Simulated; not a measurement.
# Abstraction of H: CH7FSi2 + C2H3Sn → CH6FSi2 + C2H4Sn

Species: CH7FSi2 `F[SiH2]C[SiH3]`, singlet; C2H3Sn `C#[C][SnH2]`, doublet; CH6FSi2 `F[SiH2]C[SiH2]`, doublet; C2H4Sn `C#[C][SnH3]`, singlet. A radical takes H: the energy is the difference in strength between the Si–H bond broken and the Sn–H bond made.

Shapes, held fixed at every level: PBE0-D4/def2-TZVP. Flexible molecules stand in one conformer, not always the lowest. Programs: an electronic-structure code. Electronic energies: no zero-point or thermal term.

Q: Estimate ΔE of this reaction.

A: The highest level, CCSD(T)/def2-TZVPP, gives ΔE = +69.1 kJ/mol; the levels span +69.1 to +79.5. The column of differences is taken from that level and isn't an error. No measured value is set beside it here. Spin contamination: C2H3Sn (⟨S²⟩ up to 0.79). Open shells run unrestricted. For atoms past krypton def2 sets carry core potentials with scalar relativity. Outer-core shells of Sn are correlated, in sets that cover them unevenly.

| level | kind | ΔE (kJ/mol) | less CCSD(T)/def2-TZVPP |
| --- | --- | --- | --- |
| HF/def2-TZVPP | Hartree–Fock | +70.5 | +1.4 |
| PBE-D4/def2-TZVPP | GGA | +69.8 | +0.7 |
| wB97M-V/def2-TZVPP | range-separated hybrid | +79.5 | +10.4 |
| wB97X-V/def2-TZVPP | range-separated hybrid | +71.4 | +2.3 |
| B2PLYP/def2-TZVPP | double hybrid | +74.5 | +5.4 |
| CCSD/def2-TZVPP | coupled cluster or CI | +69.6 | +0.5 |
| CCSD(T)/def2-TZVPP | coupled cluster or CI | +69.1 | 0.0 |

Time and hardware: 23 timed runs behind this (inputs of 6 to 11 atoms) took 1.5 s to 14 min of wall time each (median 7 s), on 2 to 4 threads of Arm Neoverse V2 (where recorded), plus one NVIDIA H100 GPU for one of the runs. Some hosts and some GPUs were shared, so the times are rough. The program was a development build.
